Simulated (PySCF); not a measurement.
Geometry (Å), X unknown:
| atom | x | y | z |
| --- | --- | --- | --- |
| X1 | 0.00 | 0.00 | 0.00 |
| N2 | -0.01 | -0.03 | 2.27 |
| H3 | -0.44 | 0.83 | 2.62 |
| H4 | 0.96 | -0.08 | 2.59 |
| H5 | -0.53 | -0.84 | 2.60 |
| N6 | 0.02 | 0.02 | -2.26 |
| H7 | 0.51 | 0.85 | -2.61 |
| H8 | -0.95 | 0.05 | -2.58 |
| H9 | 0.47 | -0.83 | -2.61 |
| Cl10 | 2.41 | -0.04 | 0.04 |
| Cl11 | -2.40 | 0.03 | -0.02 |
| Cl12 | 0.04 | 2.40 | 0.02 |
| Cl13 | -0.03 | -2.41 | -0.05 |

Total charge 0, multiplicity 1, PBE0-D3(BJ)/def2-SVP geometry.

GIAO shieldings of the other atoms, PBE0, x2c-TZVPall-2c with free s on X and pcSseg-1 elsewhere, two-component X2C with screened spin–orbit coupling, gas phase (PySCF).

| atoms | spin-free (ppm) | with spin–orbit (ppm) |
| --- | --- | --- |
| Cl10/Cl11/Cl12/Cl13 | 692.7 | 731.4 |
| N2/N6 | 192.3 | 195.6 |
| H3/H4/H5/H7/H8/H9 | 28.47 | 28.46 |

The difference holds spin–orbit coupling and the nuclei's own spin-dependent field terms, which count from fluorine on.

Question: What is X, and roughly what is its own shielding with spin–orbit coupling?

Answer: X is tin (Sn); σ = 4066 ppm at X1. The compound is SMILES [NH3]->[Sn](<-[NH3])([Cl])([Cl])([Cl])[Cl], Cl4H6N2Sn.

Time and hardware: of two timed runs behind this (inputs of 13 atoms), the shorter took 2.3 min of wall time and the longer 8.1 min, on one thread of Arm Neoverse V1. The hosts were shared with other jobs, which can slow a run.
